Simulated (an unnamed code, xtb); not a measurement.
# CH7B2Si+: which of two structures lies lower

Structure X is a singlet given by its coordinates and structure Y is `C[B+][BH2-][SiH2+]`, a singlet. Both are isolated ions in the gas phase, relaxed with PBE0-D3(BJ)/pcseg-1; the shapes shown needn't be the lowest conformers.

X (Å):

```xyz
11

C    -1.0539   -0.7073    0.6563
B     0.1405    0.1100    0.8983
B    -0.9058    0.2356   -0.5293
Si   -1.5543    0.9128   -2.3275
H     0.8046    0.6334    1.7274
H    -1.8116   -1.1531    1.2991
H    -1.0087   -1.3220   -0.3149
H     0.3728    0.6750   -0.2945
H    -2.9193    0.3661   -2.5258
H    -0.5689    0.4332   -3.3325
H    -1.5192    2.3913   -2.1644
```

Close contacts (Å): C1–B2 1.47, C1–B3 1.52, B2–B3 1.77, B3–Si4 2.03, C1–H6 1.09, C1–H7 1.15, B2–H5 1.18, B2–H8 1.34, B3–H7 1.58, B3–H8 1.37, Si4–H9 1.48, Si4–H10 1.49, Si4–H11 1.49.

Y (Å):

| atom | x (Å) | y (Å) | z (Å) |
| --- | --- | --- | --- |
| C | -2.6097 | 0.9557 | 0.3368 |
| B | -1.3045 | 0.2832 | 0.5731 |
| B | 0.1433 | -0.3321 | 0.6406 |
| Si | 0.5308 | -1.7545 | 1.8579 |
| H | -2.5088 | 1.6823 | -0.4856 |
| H | -2.9458 | 1.4961 | 1.2347 |
| H | -3.3861 | 0.2274 | 0.0563 |
| H | 0.8510 | 0.6375 | 0.8240 |
| H | 0.1228 | -0.7955 | -0.4929 |
| H | 0.1735 | -3.1757 | 1.6153 |
| H | 1.2838 | -1.5897 | 3.1269 |

Task: Estimate E(Y) − E(X) at the level CCSD(T)/def2-SVP + ΔMP2/def2-TZVPP.

Result: Calculated at CCSD(T)/def2-SVP + ΔMP2/def2-TZVPP: E(Y) − E(X) = −8.0 kcal/mol, so structure Y lies lower.

Level by level:

```
                             level             geometry  E(Y) − E(X) (kcal/mol)  departure from the last row (kcal/mol)  job, with rough time for the two
               PBE0-D3(BJ)/pcseg-1  PBE0-D3(BJ)/pcseg-1                      −9.8                                    −1.8                optimisation, 40 s
                       HF/def2-SVP  PBE0-D3(BJ)/pcseg-1                      −8.6                                    −0.6           part of the CCSD(T) run
                      MP2/def2-SVP  PBE0-D3(BJ)/pcseg-1                      −6.1                                    +1.9           part of the CCSD(T) run
                  CCSD(T)/def2-SVP  PBE0-D3(BJ)/pcseg-1                      −6.3                                    +1.7                      single point
CCSD(T)/def2-SVP + ΔMP2/def2-TZVPP  PBE0-D3(BJ)/pcseg-1                      −8.0                                                       single point, 8.8 s
```

The levels shown agree on the order. The largest departure from CCSD(T)/def2-SVP + ΔMP2/def2-TZVPP is that of MP2/def2-SVP, 1.9 kcal/mol. Levels run at GFN2-xTB geometries aren't shown. The last row adds to CCSD(T) the change of the MP2 difference between the two basis sets, here −1.7 kcal/mol.

With harmonic frequencies from PBE0-D3(BJ)/pcseg-1 (ideal gas, rigid rotor, one conformer each, 298.15 K, 1 atm): on the last row, ΔE + ΔZPE = −7.6 kcal/mol. A mode under 50 cm⁻¹ makes harmonic enthalpies and free energies unreliable, so none is given.

The correlated steps freeze 8 core orbitals. Codes used: unnamed code; the last row on 2 threads of Intel(R) Xeon(R) 6975P-C (Granite Rapids) on a shared host.

Time and hardware: 12 timed runs behind this (inputs of 11 atoms), on 2 threads of Intel Xeon 6975P-C (Granite Rapids). The machines were shared, so the times are rough. The unnamed code was a development build.
